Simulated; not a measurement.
Species: Pd3+. Configuration: [Kr] 4d7 (the NIST ground configuration). Method: scalar-relativistic Kohn-Sham, PBE, spin-unpolarised, spherical densities, point nucleus; computed with a radial shooting solver on a logarithmic mesh with Libxc functionals.

Local quantities along the radius. ELF = 1/(1 + alpha^2) is the electron localisation function; alpha = (tau - tau_W)/tau_unif compares the Pauli kinetic energy density with that of the uniform gas; r v_xc is r times the local exchange-correlation potential (hartree bohr); s = |grad rho|/(2 (3 pi^2)^(1/3) rho^(4/3)) is the reduced gradient; -r V(r) is the screened charge that the Kohn-Sham potential presents (atomic units). tau is taken from the large components.

| r (bohr) | ELF | alpha | r v_xc | s | -r V(r) |
|---|---|---|---|---|---|
| 0.001845 | 0.999 | 0.02273 | -0.1189 | 0.5851 | 45.63 |
| 0.002403 | 0.999 | 0.02372 | -0.1379 | 0.5446 | 45.51 |
| 0.003129 | 0.999 | 0.02550 | -0.1625 | 0.5175 | 45.34 |
| 0.004074 | 0.999 | 0.02841 | -0.1931 | 0.5021 | 45.13 |
| 0.005305 | 0.999 | 0.03308 | -0.2303 | 0.4974 | 44.85 |
| 0.006908 | 0.998 | 0.04064 | -0.2740 | 0.5033 | 44.50 |
| 0.008995 | 0.997 | 0.05338 | -0.3236 | 0.5207 | 44.04 |
| 0.01171 | 0.994 | 0.07622 | -0.3769 | 0.5511 | 43.46 |
| 0.01525 | 0.986 | 0.1206 | -0.4299 | 0.5965 | 42.73 |
| 0.01986 | 0.956 | 0.2148 | -0.4768 | 0.6563 | 41.82 |
| 0.02586 | 0.845 | 0.4281 | -0.5114 | 0.7176 | 40.70 |
| 0.03367 | 0.565 | 0.8770 | -0.5320 | 0.7264 | 39.34 |
| 0.04384 | 0.331 | 1.422 | -0.5466 | 0.5848 | 37.70 |
| 0.05709 | 0.367 | 1.313 | -0.6091 | 0.3560 | 35.78 |
| 0.07434 | 0.611 | 0.7979 | -0.7472 | 0.2870 | 33.59 |
| 0.0968 | 0.760 | 0.5623 | -0.8605 | 0.3773 | 31.06 |
| 0.126 | 0.676 | 0.6923 | -0.8945 | 0.5146 | 28.22 |
| 0.1641 | 0.367 | 1.315 | -0.8606 | 0.5155 | 25.11 |
| 0.2137 | 0.355 | 1.348 | -0.9237 | 0.2609 | 21.86 |
| 0.2783 | 0.669 | 0.7040 | -1.132 | 0.2479 | 18.63 |
| 0.3624 | 0.772 | 0.5436 | -1.203 | 0.4547 | 15.48 |
| 0.4718 | 0.523 | 0.9557 | -1.060 | 0.7331 | 12.61 |
| 0.6144 | 0.182 | 2.122 | -0.8659 | 0.5502 | 10.03 |
| 0.8 | 0.553 | 0.8990 | -1.080 | 0.2445 | 7.986 |
| 1.042 | 0.763 | 0.5571 | -1.190 | 0.4530 | 6.205 |
| 1.356 | 0.631 | 0.7654 | -1.084 | 0.7711 | 4.893 |
| 1.766 | 0.319 | 1.460 | -0.8516 | 1.256 | 4.095 |
| 2.3 | 0.086 | 3.261 | -0.6147 | 2.187 | 3.666 |
| 2.995 | 0.012 | 8.898 | -0.4782 | 4.516 | 3.485 |
| 3.9 | 0.001 | 36.61 | -0.2881 | 12.11 | 3.289 |

On this mesh the ELF has minima near r = 0.050, 0.19, 0.61 bohr, which separate the shells, and maxima near 0.097 (0.76), 0.36 (0.77), 1.0 (0.76).

Run time: the calculation behind this took 0.1 s (wall time) on one thread of Arm Neoverse V2. The host was shared with other jobs.
